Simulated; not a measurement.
Values are calculated unless marked as measured or tabulated.
All-electron atom: N II in [He] 2s2 2p2 (the NIST ground configuration).

Code: a radial shooting solver on a logarithmic mesh with Libxc functionals. Model: Dirac Kohn-Sham, Wu-Cohen GGA, spin-unpolarised, spherical densities, finite nucleus; open shells fill j = l - 1/2 first; Fermi nuclear charge, rms radius 2.5582 fm.

Energy parts (hartree):
total: -53.84496
kinetic: 53.76744
electron-nucleus: -123.79818
Hartree: 22.25830
exchange-correlation: -6.07253

Orbitals (lengths in bohr, moments of r in powers of bohr):
orbital  occ.  eigenvalue (hartree)     <r>
1s1/2       2             -14.73367  0.2300
2s1/2       2              -1.18889   1.246
2p1/2       2              -0.75952   1.273
2p3/2       0              -0.75863   1.274

The highest occupied level is 2p1/2 at -20.668 eV. For comparison, the ionisation energy in NIST's Atomic Spectra Database is 29.601 eV (semi-empirical). In exact Kohn-Sham theory the highest level is minus the ionisation energy, but local and semilocal functionals leave it too shallow, through self-interaction and a potential that decays too fast; potentials with the right tail come closer. Summed over all electrons, <r^2> = 7.959 bohr^2, which gives a Langevin (diamagnetic) susceptibility term of -6.3 x 10^-6 cm^3/mol. The density falls to 0.001 e/bohr^3 at r = 3.02 bohr.

Beside tabulated values, note that spin-unpolarised runs miss the spin-polarisation part of the exchange energy of open shells.

Timing: the run behind this needed 0.05 s of wall time on one thread (processor not recorded).
